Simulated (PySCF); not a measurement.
NICS in isomers of C6H8N2O.

NICS = −σ at a ghost point: NICS(0) at the centroid of the ring atoms, NICS(1) 1 Å to either side along the normal of their mean plane, zz for the tensor component along that normal. Level: GIAO PBE0/pcSseg-1 (PySCF, non-relativistic, gas phase) on the GFN2-xTB geometries, one conformer each. Atom numbers follow the mapped SMILES.

Question: Order these rings by mean NICS(1)zz, lowest (most negative) first (ppm).
A. ring C4–C5–N6–C7–C8–N9 in `[CH3:1][CH2:2][O:3][c:4]1[cH:5][n:6][cH:7][cH:8][n:9]1`
B. ring C3–C4–C5–C6–N7–C9 in `[CH3:1][NH:2][c:3]1[cH:4][cH:5][cH:6][n+:7]([O-:8])[cH:9]1`
C. ring C2–N3–N4–C5–C8 in `[CH3:1][c:2]1[n:3][nH:4][c:5]([CH:6]=[O:7])[c:8]1[CH3:9]`
D. ring C3–C4–C5–C7–N8–N9 in `[CH3:1][O:2][c:3]1[cH:4][c:5]([CH3:6])[cH:7][n:8][n:9]1`
E. ring C3–C4–C5–C6 in `[CH2:1]=[N:2][C@@H:3]1[CH:4]=[CH:5][C@H:6]1[NH:7][CH:8]=[O:9]`

Answer: C (-27.4), A (-25.9), D (-24.6), B (-17.7), E (-0.1).

```
                 SMILES                                                    ring  NICS(0)  NICS(1)  NICS(1)zz  HOMA  rms pucker (Å)  ring atoms with four or more neighbours
      Cc1n[nH]c(C=O)c1C     5-membered ring with 2 N; formal bonds all aromatic    -11.7    -11.5      -27.4  0.96            0.00                                        0
            CCOc1cnccn1     6-membered ring with 2 N; formal bonds all aromatic     -6.2    -10.4      -25.9  0.97            0.00                                        0
          COc1cc(C)cnn1     6-membered ring with 2 N; formal bonds all aromatic     -5.8    -10.5      -24.6  0.95            0.00                                        0
    CNc1ccc[n+]([O-])c1       6-membered ring with N; formal bonds all aromatic     -6.2     -7.5      -17.7  0.97            0.00                                        0
C=N[C@@H]1C=C[C@H]1NC=O  4-membered carbocycle; formal bonds 1 double, 3 single     -0.9     -3.2       -0.1     –            0.03                                        2
```

NICS(0) gives another order. The isotropic NICS(1) gives another order. HOMA uses Krygowski's 1993 parameters; it is left out where a ring has a four-coordinate atom, a triple bond, no multiple bond or a kind of bond without parameters. NICS(1) and NICS(1)zz are means over the two faces.

Run times: 5 timed runs behind this (PBE0/pcSseg-1 NMR shielding; inputs of 17 atoms) took 30 to 83 s of wall time each (median 55 s), on one thread of Intel Xeon or Intel Xeon Platinum 8488C (where recorded). Some machines were shared, so the times are rough.
